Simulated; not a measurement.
## Energy profile

The step: CH₁₂Si₄ ([CH3][Si]([SiH3])([SiH3])[SiH3]) + HCl → CH₉ClSi₃ ([CH3][Si]([SiH3])([SiH3])[Cl]) + SiH₄; bonds formed: Si1–Cl7, Si2–H6; bonds broken: Si1–Si2, H6–Cl7 (atoms numbered as in the saddle structure below).

Si1  (-0.254, -0.054, -0.266)
Si2  (1.858, -0.183, 1.359)
Si3  (-0.171, 1.873, -1.575)
Si4  (-2.208, -0.664, 0.849)
C5  (0.568, -1.529, -1.118)
H6  (0.466, 0.679, 1.112)
Cl7  (-0.769, 2.068, 1.521)
H8  (2.856, -0.029, 0.278)
H9  (1.641, -1.599, 1.729)
H10  (2.189, 0.649, 2.536)
H11  (-1.474, 2.573, -1.528)
H12  (0.951, 2.729, -1.122)
H13  (0.106, 1.461, -2.986)
H14  (-2.658, -1.982, 0.304)
H15  (-1.917, -0.845, 2.292)
H16  (-3.265, 0.342, 0.605)
H17  (0.636, -2.420, -0.493)
H18  (-0.104, -1.766, -1.953)
H19  (1.548, -1.306, -1.545)
(Å)

Electronic energies by CCSD(T) at an estimated basis limit (MP2 extrapolated from triple and quadruple zeta, plus CCSD(T) − MP2 in triple zeta), on PBE0-D4/def2-TZVP structures; CH13ClSi4, singlet; no counterpoise correction. Basis: def2-TZVPP and def2-QZVPP; cores frozen in the correlated methods. Extrapolation: Hartree–Fock as exp(−7.88 √X), correlation as X^−2.97.

Q: Give the profile in kJ/mol, counted from the separated reactants. (To be estimated.)

A: Computed:
| point | kJ/mol |
| --- | --- |
| separated: CH12Si4 (linked as [CH3][Si]([SiH3])([SiH3])[SiH3]; Si1, Si2, Si3, Si4, C5, H8, H9, H10, H11, H12, H13, H14, H15, H16, H17, H18, H19; singlet) + HCl (H6, Cl7; singlet) | 0.0 |
| start structure | -6.4 |
| saddle | 133.1 |
| end structure | -94.1 |
| separated: CH9ClSi3 (linked as [CH3][Si]([SiH3])([SiH3])[Cl]; Si1, Si3, Si4, C5, Cl7, H11, H12, H13, H14, H15, H16, H17, H18, H19; singlet) + SiH4 (Si2, H6, H8, H9, H10; singlet) | -86.5 |

No T1 diagnostic of these runs exceeds 0.014.

For scale, one of the runs: CCSD(T)/def2-TZVPP, 423 basis functions, launched by `dft run in.yaml --threads 4 --pin off --events-out ev --progress --plain --max-ram 66560MiB --backend cuda --devices 0, --max-vram 37GiB`. Hardware: 4 CPU threads of an AMD EPYC 7R13 and a share of one NVIDIA H100, shared host. Wall time 22 s; peak host memory 0.96 GiB.
